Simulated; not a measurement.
Input:

Input:
```yaml
crystal:
  periodic: [false, false, false]
  atoms:
    - {symbol: B, position_ang: [-0.92994411, 0.36245407, -0.52356380]}
    - {symbol: F, position_ang: [-2.19740190, 0.25216418, -0.29244463]}
    - {symbol: B, position_ang: [0.54962741, -0.07742270, 0.09558151]}
    - {symbol: F, position_ang: [1.17597794, -1.16277611, -0.34738303]}
    - {symbol: F, position_ang: [1.23271102, 0.75226117, 0.87759560]}
basis:
  gaussian:
    orbitals: def2-TZVPD
hamiltonian:
  xc: {name: wB97X-V}
magnetization: {spin_polarized: true, initial_magnetization: 1}
output: {forces: true}
```

Predict the final energy.

-349.35447 Eh (wB97X-V/def2-TZVPD). The basis has 194 functions.

It need not be the lowest isomer of its formula.
